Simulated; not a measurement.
PBE against PBE0 for FH5O2Si2 (SMILES O[Si](O)(F)[SiH3]), multiplicity 1. Each level is taken at its own relaxed geometries (where no basis is named, def2-TZVP; DFT functionals carry a dispersion term only where D3 is named).

The structure compared is the lowest at PBE0 among those that both levels reach and that pass the checks made (modes over 15 cm⁻¹, clear bonding, no singlet with degenerate open orbitals and, where defined, T1 under 0.022 for singlets or 0.03 for open shells and <S²> within 0.1 of the pure value). Its geometry at PBE0:

```xyz
10

O     -0.8272     0.2042     1.7689
Si     0.0695     0.5411     0.4562
O      1.6431     0.5020     0.9058
F     -0.2244     2.0250    -0.0723
Si    -0.5121    -0.9598    -1.2338
H     -0.5406     0.5489     2.6175
H      2.2767     0.9879     0.3755
H     -0.2440    -2.3525    -0.7904
H      0.3083    -0.6757    -2.4425
H     -1.9493    -0.8211    -1.5850
```
Charge 0, spin multiplicity 1.

```json
[
 {"quantity": "Cs saddle (mode on H atoms) above the C1 minimum (kcal/mol)", "PBE": "2.9", "PBE0": "3.1", "PBE − PBE0": "-0.2"},
 {"quantity": "O[Si](O)(F)[SiH3] (C1) above O[Si](O)(F)[SiH3] (C1) [another conformation, H–O–Si–O torsions 56/58° against 37/157°] (kcal/mol)", "PBE": "0.6", "PBE0": "0.7", "PBE − PBE0": "0.0"},
 {"quantity": "mean F–Si bond (Å)", "PBE": "1.623", "PBE0": "1.602", "PBE − PBE0": "+0.021"},
 {"quantity": "mean O–H bond (Å)", "PBE": "0.971", "PBE0": "0.959", "PBE − PBE0": "+0.012"},
 {"quantity": "mean O–Si bond (Å)", "PBE": "1.650", "PBE0": "1.631", "PBE − PBE0": "+0.019"},
 {"quantity": "mean Si–H bond (Å)", "PBE": "1.496", "PBE0": "1.487", "PBE − PBE0": "+0.009"},
 {"quantity": "mean Si–Si bond (Å)", "PBE": "2.343", "PBE0": "2.334", "PBE − PBE0": "+0.009"},
 {"quantity": "highest mode (cm⁻¹)", "PBE": "3760", "PBE0": "3923", "PBE − PBE0": "-163"},
 {"quantity": "harmonic zero-point energy (kcal/mol)", "PBE": "34.32", "PBE0": "35.58", "PBE − PBE0": "-1.25"}
]
```

Energy differences are electronic, without zero-point terms. The ab initio and DFT runs are restricted. Only some starts were tried; other isomers or loose complexes may lie lower. Modes are matched by rank, not by symmetry. 

PBE0 is itself an approximate functional, so these are differences between two approximations. Differences are taken before rounding.
Bonds are judged by distance (1.2 times the sum of covalent radii, 1.32 for bridging hydrogen, 1.5 where pieces are held stiffly; atoms across a flat four-ring of two O, N, S or halogen bridges, and doubly bridged s-block atoms, are not joined).
